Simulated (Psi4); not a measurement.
# Nuclear repulsion and electron count by hand

System: Cl2Mn (SMILES [Cl][Mn][Cl]), sextet, at a GFN2-xTB geometry (such geometries of metal compounds can be far from the true shape). Level: PBE0/def2-SVP run with Psi4. Sums are taken with unrounded values, so a last digit can differ.

Coordinates (Å):

```
atom        x        y         z
----  -------  -------  --------
Mn1   0.00000  0.00000   0.00000
Cl2   0.00000  0.00000   1.97614
Cl3   0.00000  0.00000  -1.97614
```

Q: Work out the nuclear repulsion energy and the numbers of alpha and beta electrons.

A: In atomic units each pair adds Z_i Z_j / r_ij, with r in bohr (1 bohr = 0.529177 Å).
| pair | r (Å) | r (bohr) | Z_i Z_j | term (Eh) |
|---|---|---|---|---|
| Mn1-Cl2 | 1.9761 | 3.7344 | 425 | 113.8076 |
| Mn1-Cl3 | 1.9761 | 3.7344 | 425 | 113.8076 |
| Cl2-Cl3 | 3.9523 | 7.4687 | 289 | 38.6946 |
The sum is 266.3098 Eh; Psi4 gives 266.3098 Eh. The atomic numbers add up to 59, so at charge +0 there are 59 electrons; multiplicity 6 means 5 unpaired, so 32 alpha and 27 beta.
